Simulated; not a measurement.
The same ligand exchange along the group B, Al, Ga.

Calculated with an electronic-structure code (gas phase, PBE0-D4/def2-TZVP geometries, no zero-point term in ΔE). CCSD(T)/CBS is the MP2 limit (def2-TZVPP, def2-QZVPP) plus CCSD(T) − MP2 in def2-TZVPP, frozen cores. DFT in def2-TZVPP. B3LYP here is the variant with VWN-RPA as its local correlation; programs differ in this. For Ga outer-core shells are correlated without core-valence functions, which leaves a few kJ/mol of doubt a bond. Scalar relativity is left out up to krypton. One conformer a species, not always the lowest.

```json
{"reaction": "`B[SiH2]CC` + `O[SiH3]` → `BO[SiH3]` + `CC[SiH3]`", "ωB97M-V (kJ/mol)": "-169", "r2SCAN-D4 (kJ/mol)": "-164", "B3LYP-D4 (kJ/mol)": "-170", "CCSD(T)/CBS(def2) (kJ/mol)": "-164"}
{"reaction": "`CC[SiH2][AlH2]` + `O[SiH3]` → `[AlH2][O][SiH3]` + `CC[SiH3]`", "ωB97M-V (kJ/mol)": "-171", "r2SCAN-D4 (kJ/mol)": "-164", "B3LYP-D4 (kJ/mol)": "-170", "CCSD(T)/CBS(def2) (kJ/mol)": "-167"}
{"reaction": "`CC[SiH2][GaH2]` + `O[SiH3]` → `[SiH3][O][GaH2]` + `CC[SiH3]`", "ωB97M-V (kJ/mol)": "-74", "r2SCAN-D4 (kJ/mol)": "-72", "B3LYP-D4 (kJ/mol)": "-74", "CCSD(T)/CBS(def2) (kJ/mol)": "-73"}
```

Largest T1 diagnostic: 0.014, for `[SiH3][O][GaH2]`.

Wall-clock times of runs on species here (6 to 13 atoms): PBE0-D4/def2-TZVPP single point (8 runs), 0.8 to 3.4 s each; CCSD(T)/def2-TZVPP single point (8 runs), 5.5 s to 2 min each. They ran on 2 to 4 threads of various Arm Neoverse and Intel Xeon processors (where recorded). Some hosts were shared, so the times are rough. The program was a development build.
